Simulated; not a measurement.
Values are calculated unless marked as measured or tabulated.
Species: Cf III. Configuration: [Rn] 5f8 7p2 (not the ground configuration).

Level of theory: scalar-relativistic Kohn-Sham, OLYP, spin-polarised, spherical densities, finite nucleus; open shells are filled with parallel spins first (spin-orbit coupling, left out, can overturn this in heavy ions); Fermi nuclear charge, rms radius 5.84 fm (estimated from 0.836 A^(1/3) + 0.57 fm) (a radial shooting solver on a logarithmic mesh with Libxc functionals).

Energy parts (eV):
| part | energy |
|---|---|
| total | -895848.74 |
| kinetic | 1082817.90 |
| electron-nucleus | -2291741.81 |
| Hartree | 327756.64 |
| exchange-correlation | -14681.47 |

Orbitals (lengths in bohr, moments of r in powers of bohr; r(90%) holds 90 % of the orbital's charge):
| orbital | occ. | eigenvalue (eV) | r(90%) |
|---|---|---|---|
| 1s up | 1 | -135502.6 | 0.0231 |
| 1s down | 1 | -135502.5 | 0.0231 |
| 2s up | 1 | -26007.73 | 0.0815 |
| 2s down | 1 | -26007.68 | 0.0815 |
| 2p up | 3 | -21109.71 | 0.0809 |
| 2p down | 3 | -21109.66 | 0.0809 |
| 3s up | 1 | -6724.300 | 0.198 |
| 3s down | 1 | -6723.393 | 0.198 |
| 3p up | 3 | -5384.047 | 0.210 |
| 3p down | 3 | -5383.087 | 0.210 |
| 3d up | 5 | -4331.048 | 0.198 |
| 3d down | 5 | -4330.280 | 0.198 |
| 4s up | 1 | -1798.605 | 0.413 |
| 4s down | 1 | -1797.983 | 0.413 |
| 4p up | 3 | -1361.580 | 0.453 |
| 4p down | 3 | -1361.032 | 0.453 |
| 4d up | 5 | -960.6406 | 0.479 |
| 4d down | 5 | -960.0243 | 0.479 |
| 4f up | 7 | -549.9292 | 0.485 |
| 4f down | 7 | -549.0062 | 0.484 |
| 5s up | 1 | -435.4119 | 0.830 |
| 5s down | 1 | -432.6026 | 0.828 |
| 5p up | 3 | -296.1868 | 0.946 |
| 5p down | 3 | -292.6716 | 0.943 |
| 5d up | 5 | -160.1809 | 1.12 |
| 5d down | 5 | -156.0709 | 1.11 |
| 6s up | 1 | -86.2710 | 1.78 |
| 6s down | 1 | -82.5392 | 1.81 |
| 6p up | 3 | -51.3321 | 2.20 |
| 6p down | 3 | -48.8074 | 2.25 |
| 5f up | 7 | -35.4242 | 1.67 |
| 5f down | 1 | -31.3499 | 1.72 |
| 6d up | 0 | -20.6814 | 3.42 |
| 7s up | 0 | -20.6713 | 4.30 |
| 7s down | 0 | -19.9370 | 4.24 |
| 6d down | 0 | -19.7091 | 3.44 |
| 7p up | 2 | -14.2751 | 5.29 |

The highest occupied level is 7p up at -14.275 eV. The configuration is held as typed, so some empty levels lie below it. The electron density at the nucleus is 1.15e+07 e/bohr^3 (large components only). Summed over all electrons, <r^2> = 77.07 bohr^2, which gives a Langevin (diamagnetic) susceptibility term of -61 x 10^-6 cm^3/mol. The density falls to 0.001 e/bohr^3 at r = 5.02 bohr. The spin density at the nucleus is -5.15 e/bohr^3 (1s -1.00, 2s -4.58, 3s -28.01, 4s 23.88, 5s -90.60, 6s 95.16).

The run behind this took 0.35 s of wall time on one thread (processor not recorded).
